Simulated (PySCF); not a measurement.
# Finite-field polarisability of P⁺ (phosphorus, charge +1)

[Ne] 3s2 3p2, high-spin 3P determinant. All numbers are calculated (PySCF 2.14, scalar relativity by spin-free X2C-1e, in aug-cc-pVDZ-DK (5s4p2d, 27 functions)). Frozen: [Ne]. Energy changes in a uniform field (μhartree):

```csv
axis,F (au),HF,MP2,CCSD,CCSD(T)
x,0.0038,-101.449,-97.073,-95.497,-95.622
x,0.0076,-405.813,-388.316,-382.013,-382.511
y,0.0037,-100.827,-97.428,-95.644,-95.729
y,0.0074,-403.409,-389.822,-382.692,-383.029
```

By symmetry the remaining axis equals y.

Question: Derive α along x at CCSD(T) from the two fields.

Answer: With ΔE = −αF²/2 − γF⁴/24, α = −(16 ΔE(F) − ΔE(2F))/(6F²) = 13.24 bohr³.

Question: And the mean polarisability at each level?

Answer: The components xx, yy, zz at CCSD(T) are 13.24, 13.98, 13.98, the third axis being equal by symmetry to one of the two computed. Means: HF 14.50, MP2 13.97, CCSD 13.72, CCSD(T) 13.74 bohr³.

A double-zeta set is small for polarisabilities.
